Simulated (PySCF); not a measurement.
# Telling isomers of C3H7N3OSi apart by NMR

PySCF 2.14.0 with density-fitted response routines calculation with GIAO PBE0/pcSseg-1 shieldings and GFN2-xTB structure; a single conformation, no solvent, relativity neglected, one averaged value for each set of equivalent atoms.

References, each an isolated molecule treated in the same way: TMS for 1H, 13C. Where no couplings were computed, multiplicities follow the n + 1 count of equivalent neighbours, and m marks all less simple cases (inequivalent or close neighbours, rings, F or P nearby). Acid and N–H amide carbonyl carbons lie up to 10 ppm further downfield in solution (hydrogen bonding). Shifts are as computed. Against solution values, carbons near 30 ppm lie about +3 ppm off and those near 130 ppm about +5 ppm. Of 1309 compounds with measured shifts, 239 miss one by over three times the rms of a fit or turn the order of signals round; such compounds aren't used in these exercises. OH and NH positions are gas-phase values without hydrogen bonding to other molecules.

(1) Tabulate the signals of `CNC(=O)[Si@@H](N)C#N`, `COc1cnn([SiH3])n1` and their relative energies.

(2) What is the quickest way to tell CNC(=O)[Si@@H](N)C#N from COc1cnn([SiH3])n1?

## Answers

(1) 
| SMILES | carbon types | δC | δH | E rel. (kcal/mol) |
| --- | --- | --- | --- | --- |
| CNC(=O)[Si@@H](N)C#N | 2×C 1×CH3 | 177.9, 126.9, 24.6 | 5.83 (br s, 1H), 5.02 (s, 1H), 3.21 (s, 3H), 0.88 (br s, 2H) | 0.0 |
| COc1cnn([SiH3])n1 | 1×C 1×CH 1×CH3 | 172.7, 128.0, 58.1 | 7.33 (s, 1H), 5.22 (s, 3H), 4.15 (s, 3H) | 45.5 |

Energies are electronic energies at PBE0/pcSseg-1 on these geometries, without zero-point or thermal terms, each for the one conformer computed, which needn't be the lowest.

(2) Both give the same number of carbon signals, but DEPT or the intensities differ. The first has a nitrile carbon (C) at 126.9 ppm, the second an aromatic CH next to a ring nitrogen at 128.0 ppm. Their most deshielded carbons lie at 177.9 and 172.7 ppm. In the proton spectra the most deshielded non-exchanging signals are 5.02 (s, 1H) and 7.33 (s, 1H).

Of two timed runs behind this (PBE0/pcSseg-1 NMR shielding; inputs of 15 atoms), the shorter needed 50 s of wall time and the longer 84 s, on one thread of Arm Neoverse N1 (where recorded). Some hosts were shared with other jobs, which can slow a run.
